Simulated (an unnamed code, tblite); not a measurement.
Cost and result up the ladder for C12H8I2 (relaxed from a model of dibenziodolium iodide, whose bonding it doesn't keep) (22 atoms). Charge 0, multiplicity 1. Geometry: r2SCAN-D4/def2-SVP.

```xyz
22

I     0.921   -1.452    2.586
C     0.529   -2.566   -2.415
C     1.555   -1.667   -2.110
C     1.338   -0.663   -1.167
C     0.103   -0.535   -0.507
C    -0.914   -1.448   -0.834
C    -0.709   -2.460   -1.778
I    -2.807   -1.323    0.111
C     0.206    0.402    1.852
C     0.023    1.451    2.759
C    -0.452    2.682    2.302
C    -0.741    2.863    0.947
C    -0.557    1.810    0.052
C    -0.085    0.558    0.485
H     0.688   -3.359   -3.152
H     2.525   -1.748   -2.608
H     2.136    0.044   -0.918
H    -1.514   -3.160   -2.013
H     0.251    1.304    3.817
H    -0.595    3.500    3.014
H    -1.113    3.827    0.586
H    -0.787    1.939   -1.010
```

The unnamed code on 4 threads of Arm Neoverse V2 on a shared host; xTB runs through tblite. Times are rough, summed over both states, and most runs start from the orbitals of an earlier one. PBE0-D4/def2-SVP serves as the yardstick here, not as an exact answer. The other state is a doublet.

In the def2 sets I takes a core potential; there is no spin–orbit coupling. The xTB rows come from tblite. HOMO above LUMO, or a gap near zero within one spin, warns that the state may not be the lowest or that an electron is smeared out.

Raw xTB energies of ions are shifted by several eV.

```tsv
level	functions	vertical IE (eV)	difference from PBE0-D4/def2-SVP (eV)	remarks
PBE-D4/def2-SVP	260	7.81	-0.42	gap within one spin near zero (+1 doublet)
GFN2-xTB	74	13.01	4.78	–
PBE0-D4/def2-SVP	260	8.23	0.00	–
GFN1-xTB	82	13.39	5.16	–
```

Estimate how long each takes.

PBE-D4/def2-SVP 20 s; PBE0-D4/def2-SVP 47 s. On shared hardware such times vary by a factor of up to 3.

Wall-clock times with 22 atoms in the input: PBE-D4/def2-SVP single point in the unnamed code (2 runs), 7 to 13 s each on 4 threads; PBE0-D4/def2-SVP single point in the unnamed code (2 runs), 15 to 33 s each on 4 threads. They ran on Arm Neoverse V2. Each time covers all that its run computed. The machines were shared, and the unnamed code was a development build.
